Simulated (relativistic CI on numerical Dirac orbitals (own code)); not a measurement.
Electric-dipole transitions in Fr28+

Method of calculation: Dirac-Coulomb-Breit CI, orbitals from a KLI potential per configuration, a model potential for QED, unscaled Slater integrals (own radial code, finite nucleus).

CI space (outside the closed core [Ar] 3d10): 4s²4p⁶4d¹⁰4f¹³, 4s²4p⁶4d¹⁰4f¹²5s, 4s²4p⁶4d¹⁰4f¹¹5s², 4s²4p⁶4d⁹4f¹⁴, 4s²4p⁶4d¹⁰4f¹²5p, 4s²4p⁶4d¹⁰4f¹¹5s5p, 4s²4p⁶4d¹⁰4f¹¹5p², 4s²4p⁶4d¹⁰4f¹²5d, 4s²4p⁶4d¹⁰4f¹¹5s5d, 4s²4p⁵4d¹⁰4f¹⁴, 4s²4p⁶4d⁹4f¹²5s², 4s²4p⁶4d¹⁰4f¹²6s, 4s²4p⁶4d⁹4f¹³5p, 4s4p⁶4d¹⁰4f¹⁴, 4s²4p⁶4d¹⁰4f¹²5g, 4s²4p⁶4d⁸4f¹⁴5s. Levels of other configurations are missing.

```
λ vac (Å)                         Lower                           Upper   A (s⁻¹)  E lower (cm⁻¹)  E upper (cm⁻¹)
   107.64  4s²4p⁶4d¹⁰4f¹²5s ²I13/2 [18]  4s²4p⁶4d¹⁰4f¹²5p ²I°13/2 [100]  1.59e+11         1004771         1933815
   108.25   4s²4p⁶4d¹⁰4f¹²5s ⁴H13/2 [3]   4s²4p⁶4d¹⁰4f¹²5p ⁴H°13/2 [54]  1.51e+11          873171         1797001
   108.68    4s²4p⁶4d¹⁰4f¹²5s ⁴F9/2 [5]   4s²4p⁶4d¹⁰4f¹²5p ⁴G°11/2 [58]  1.32e+11          887345         1807466
   108.87    4s²4p⁶4d¹⁰4f¹²5s ²D5/2 [8]    4s²4p⁶4d¹⁰4f¹²5p ²F°7/2 [64]  1.81e+11          927422         1845957
   109.60   4s²4p⁶4d¹⁰4f¹²5s ²H11/2 [4]   4s²4p⁶4d¹⁰4f¹²5p ⁴H°13/2 [54]  8.24e+10          884607         1797001
   109.84    4s²4p⁶4d¹⁰4f¹²5s ⁴F9/2 [5]    4s²4p⁶4d¹⁰4f¹²5p ²G°9/2 [55]  1.27e+11          887345         1797791
   109.88    4s²4p⁶4d¹⁰4f¹²5s ²G7/2 [6]    4s²4p⁶4d¹⁰4f¹²5p ²F°5/2 [57]  2.18e+11          894435         1804499
   110.34    4s²4p⁶4d¹⁰4f¹²5s ²G7/2 [6]    4s²4p⁶4d¹⁰4f¹²5p ²F°7/2 [56]  1.50e+11          894435         1800719
   110.36   4s²4p⁶4d¹⁰4f¹²5s ²G9/2 [12]   4s²4p⁶4d¹⁰4f¹²5p ²I°11/2 [69]  1.66e+11          953050         1859214
   110.87   4s²4p⁶4d¹⁰4f¹²5s ⁴H13/2 [3]   4s²4p⁶4d¹⁰4f¹²5p ⁴I°15/2 [51]  2.23e+11          873171         1775103
   110.93   4s²4p⁶4d¹⁰4f¹²5s ²H9/2 [21]   4s²4p⁶4d¹⁰4f¹²5p ²I°11/2 [90]  2.08e+11         1013065         1914508
   110.93   4s²4p⁶4d¹⁰4f¹²5s ²H11/2 [4]    4s²4p⁶4d¹⁰4f¹²5p ²G°9/2 [53]  2.08e+11          884607         1786038
   110.96   4s²4p⁶4d¹⁰4f¹²5s ²H11/2 [4]   4s²4p⁶4d¹⁰4f¹²5p ⁴G°11/2 [52]  9.85e+10          884607         1785849
   111.09  4s²4p⁶4d¹⁰4f¹²5s ⁴H11/2 [10]   4s²4p⁶4d¹⁰4f¹²5p ⁴I°13/2 [63]  2.17e+11          939143         1839294
   111.22    4s²4p⁶4d¹⁰4f¹²5s ⁴H9/2 [9]    4s²4p⁶4d¹⁰4f¹²5p ⁴G°7/2 [61]  1.60e+11          937685         1836792
   111.30    4s²4p⁶4d¹⁰4f¹²5s ⁴F9/2 [5]   4s²4p⁶4d¹⁰4f¹²5p ⁴G°11/2 [52]  9.52e+10          887345         1785849
   111.84  4s²4p⁶4d¹⁰4f¹²5s ²I13/2 [18]   4s²4p⁶4d¹⁰4f¹²5p ²K°15/2 [82]  2.18e+11         1004771         1898941
   112.16  4s²4p⁶4d¹⁰4f¹²5s ²I11/2 [19]    4s²4p⁶4d¹⁰4f¹²5p ²H°9/2 [81]  2.08e+11         1005126         1896719
   207.47   4s²4p⁶4d¹⁰4f¹²5s ⁴H13/2 [3]   4s²4p⁶4d¹⁰4f¹²5p ⁴G°11/2 [27]  2.60e+10          873171         1355174
   209.78   4s²4p⁶4d¹⁰4f¹²5s ²H11/2 [4]   4s²4p⁶4d¹⁰4f¹²5p ²I°13/2 [28]  1.99e+10          884607         1361301
```

Terms are leading LS components. Brackets give the number of a level in order of energy, since labels repeat. The list gives strong lines, with weight on those to low levels, without lines whose two gauges differ by over a factor of 2.5, among the lowest 200 of 2491 levels, so that lines to higher ones, which can be the strongest, are missing. Levels whose partners in the same complex of configurations lie outside the list can be far off, and so can their lines. Rates are taken at the computed energies, electric ones in the length gauge.

At this charge energies of transitions that change n are usually good to better than 1 %, and those within a shell (Δn = 0) to a few per cent.

(1) From the table, what is the radiative lifetime of 4s²4p⁶4d¹⁰4f¹²5p ⁴H°13/2?

Answers

(1) The listed rates from this level add up to about 2.34e+11 s⁻¹, 99 % of its decay; with all channels τ = 4.24e-12 s.

LS names give the leading component of a level, which can be under half, so a name can repeat, a term be missing and a line seem to break the LS rules.

Cost: the calculation behind this took 1.7 s of wall time on one thread (processor not recorded).
